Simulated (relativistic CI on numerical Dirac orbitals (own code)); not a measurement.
Cf29+: q coefficients and field-shift factors

Method of calculation: Dirac-Coulomb-Breit CI, orbitals from a KLI potential per configuration, derivatives by finite differences, unscaled Slater integrals, QED left out (own radial code, finite nucleus).

Configuration list (outside the closed core [Kr] 4d10 4f14): 5s2 5p6 5d, 5s2 5p6 5f, 5s2 5p5 5d2, 5s2 5p6 6s, 5s 5p6 5d2, 5s2 5p5 5d 5f, 5s2 5p6 6p. Double excitations out of closed p, d and f shells are left out; levels of such configurations are missing from the list, as are those of other unlisted configurations, and high levels can miss mixing partners.

With x = (α/α₀)² − 1 an excitation energy changes as ω = ω₀ + qx; K = 2q/ω₀ is the relative enhancement. Terms are leading LS components, so labels can repeat. The field-shift factor is F = δν/δ⟨r²⟩ for the transition from the lowest level.

Lowest level 5s2 5p6 5d 2D_3/2.

| Level | ω₀ (cm⁻¹) | q (cm⁻¹) | F (GHz/fm²) |
| --- | --- | --- | --- |
| 5s2 5p6 5d 2D_5/2 | 140271 | 142100 | 20.7 |
| 5s2 5p5 5d2 4D°_3/2 | 946295 | 51390 | 63.2 |
| 5s2 5p5 5d2 4D°_1/2 | 949356 | 61580 | 64 |
| 5s2 5p5 5d2 4F°_5/2 | 966794 | 54440 | 64.2 |
| 5s2 5p5 5d2 2G°_7/2 | 977306 | 50140 | 63.6 |
| 5s2 5p5 5d2 2P°_3/2 | 1017679 | 59440 | 65.4 |
| 5s2 5p5 5d2 4D°_5/2 | 1071352 | 190200 | 83.1 |
| 5s2 5p5 5d2 4G°_9/2 | 1091024 | 191100 | 84.1 |
| 5s2 5p5 5d2 4D°_7/2 | 1092511 | 194800 | 84.6 |
| 5s2 5p5 5d2 4D°_3/2 | 1103112 | 195400 | 83.1 |
| 5s2 5p5 5d2 4P°_5/2 | 1105909 | 194600 | 84.4 |
| 5s2 5p5 5d2 2H°_11/2 | 1115079 | 194000 | 85.8 |
| 5s2 5p5 5d2 2G°_7/2 | 1118566 | 191100 | 84.5 |
| 5s2 5p5 5d2 2S°_1/2 | 1128440 | 193300 | 83.1 |
| 5s2 5p5 5d2 2F°_7/2 | 1142500 | 194100 | 86 |
| 5s2 5p5 5d2 4D°_5/2 | 1145952 | 192100 | 85.8 |
| 5s2 5p5 5d2 4S°_3/2 | 1151639 | 193500 | 85.5 |
| 5s2 5p5 5d2 2G°_9/2 | 1158049 | 194700 | 86.3 |
| 5s2 5p5 5d2 2F°_5/2 | 1199201 | 185200 | 86.9 |
| 5s2 5p5 5d2 2D°_3/2 | 1229212 | 223000 | 54.2 |
| 5s2 5p5 5d2 4G°_11/2 | 1232624 | 327800 | 105 |
| 5s2 5p5 5d2 2D°_5/2 | 1244698 | 332600 | 104 |
| 5s2 5p5 5d2 2F°_7/2 | 1251366 | 318500 | 104 |

At this charge energies of transitions that change n are usually good to better than 1 %, and those within a shell (Δn = 0) to a few per cent.

Problem. Which transition from the lowest level has the largest |K|?

Solution. 5s2 5p6 5d 2D_5/2 at 140271 cm⁻¹, K = 2.03.
